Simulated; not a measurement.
Species: the californium ion Cf+. Configuration: [Rn] 5f10 7s0.75 6f0.25 (fractional occupations, a model configuration). All-electron calculation, Dirac Kohn-Sham, PBE, spin-unpolarised, spherical densities, finite nucleus; open shells fill j = l - 1/2 first; Fermi nuclear charge, rms radius 5.84 fm (estimated from 0.836 A^(1/3) + 0.57 fm). Program: a radial shooting solver on a logarithmic mesh with Libxc functionals.

Unscreened Slater integrals over Kohn-Sham orbitals (hartree). Large and small components are both included. Empty in this configuration: 6d3/2.

F0(6f5/2,6f5/2): 0.080090
F2(6f5/2,6f5/2): 0.044501
F4(6f5/2,6f5/2): 0.029720
F0(6f5/2,7s1/2): 0.099917
G3(6f5/2,7s1/2): 0.0052119
F0(6f5/2,5f7/2): 0.10088
F2(6f5/2,5f7/2): 0.0033563
F4(6f5/2,5f7/2): 0.00064938
G2(6f5/2,5f7/2): 0.00045816
G4(6f5/2,5f7/2): 0.00033069
G6(6f5/2,5f7/2): 0.00024999
F0(6f5/2,5f5/2): 0.10090
F2(6f5/2,5f5/2): 0.0031224
F4(6f5/2,5f5/2): 0.00059225
G0(6f5/2,5f5/2): 0.00048133
G2(6f5/2,5f5/2): 0.00044026
G4(6f5/2,5f5/2): 0.00031675
F0(6f5/2,6d3/2): 0.10021
F2(6f5/2,6d3/2): 0.013825
G1(6f5/2,6d3/2): 0.0048907
G3(6f5/2,6d3/2): 0.0029642
F0(7s1/2,7s1/2): 0.25506
F0(7s1/2,5f7/2): 0.32168
G3(7s1/2,5f7/2): 0.020493
F0(7s1/2,5f5/2): 0.32280
G3(7s1/2,5f5/2): 0.018752
F0(7s1/2,6d3/2): 0.27788
G2(7s1/2,6d3/2): 0.11211
F0(5f7/2,5f7/2): 0.75430
F2(5f7/2,5f7/2): 0.36570
F4(5f7/2,5f7/2): 0.23626
F6(5f7/2,5f7/2): 0.17262
F0(5f7/2,5f5/2): 0.76812
F2(5f7/2,5f5/2): 0.37324
F4(5f7/2,5f5/2): 0.24142
G2(5f7/2,5f5/2): 0.37266
G4(5f7/2,5f5/2): 0.24113
G6(5f7/2,5f5/2): 0.17630
F0(5f7/2,6d3/2): 0.40415
F2(5f7/2,6d3/2): 0.12319
G3(5f7/2,6d3/2): 0.054939
G5(5f7/2,6d3/2): 0.040374
F0(5f5/2,5f5/2): 0.78259
F2(5f5/2,5f5/2): 0.38152
F4(5f5/2,5f5/2): 0.24717
F0(5f5/2,6d3/2): 0.40627
F2(5f5/2,6d3/2): 0.11961
G1(5f5/2,6d3/2): 0.070659
G3(5f5/2,6d3/2): 0.050646
F0(6d3/2,6d3/2): 0.31909
F2(6d3/2,6d3/2): 0.16302

Run time: the calculation behind this took 0.28 s on one thread (processor not recorded).
